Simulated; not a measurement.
The polonium ion Po47+, 37 electrons, occupied as [Kr] 4d1.

Method: non-relativistic Kohn-Sham, TPSS, spin-polarised, spherical densities, point nucleus; open shells are filled with parallel spins first (spin-orbit coupling, left out, can overturn this in heavy ions); meta-GGA in the generalised Kohn-Sham scheme; relativity is left out, which matters for an element this heavy; computed with a radial shooting solver on a logarithmic mesh with Libxc functionals.

Energy parts (eV):
| part | energy |
|---|---|
| total | -520925.31 |
| kinetic | 520868.23 |
| electron-nucleus | -1141007.59 |
| Hartree | 106882.74 |
| exchange-correlation | -7668.69 |

Orbitals (lengths in bohr, moments of r in powers of bohr):
| orbital | occ. | eigenvalue (eV) | <r> |
|---|---|---|---|
| 1s down | 1 | -85477.74 | 0.01801 |
| 1s up | 1 | -85477.73 | 0.01801 |
| 2s up | 1 | -16438.76 | 0.07559 |
| 2s down | 1 | -16437.25 | 0.07558 |
| 2p up | 3 | -15931.25 | 0.06383 |
| 2p down | 3 | -15930.13 | 0.06383 |
| 3s up | 1 | -5650.223 | 0.1867 |
| 3s down | 1 | -5649.637 | 0.1867 |
| 3p up | 3 | -5415.163 | 0.1773 |
| 3p down | 3 | -5414.474 | 0.1773 |
| 3d up | 5 | -4986.274 | 0.1541 |
| 3d down | 5 | -4985.014 | 0.1541 |
| 4s up | 1 | -2712.978 | 0.3662 |
| 4s down | 1 | -2709.064 | 0.3663 |
| 4p up | 3 | -2606.962 | 0.3618 |
| 4p down | 3 | -2602.996 | 0.3620 |
| 4d up | 1 | -2420.453 | 0.3483 |
| 4d down | 0 | -2416.406 | 0.3485 |
| 5s up | 0 | -1586.796 | 0.6144 |
| 5s down | 0 | -1585.288 | 0.6147 |
| 5p up | 0 | -1534.742 | 0.6153 |
| 5p down | 0 | -1533.246 | 0.6157 |

The highest occupied level is 4d up at -2420.5 eV. Spin moment in Bohr magnetons: 1. The electron density at the nucleus is 4.272e+05 e/bohr^3. The spin density at the nucleus is -1.577 e/bohr^3 (1s -0.023, 2s -2.398, 3s -1.788, 4s 2.632). Virial ratio -V/T = 2.00011. The density falls to 0.001 e/bohr^3 at r = 0.94 bohr.

Run time: the calculation behind this took 0.12 s of wall time on one thread (processor not recorded).
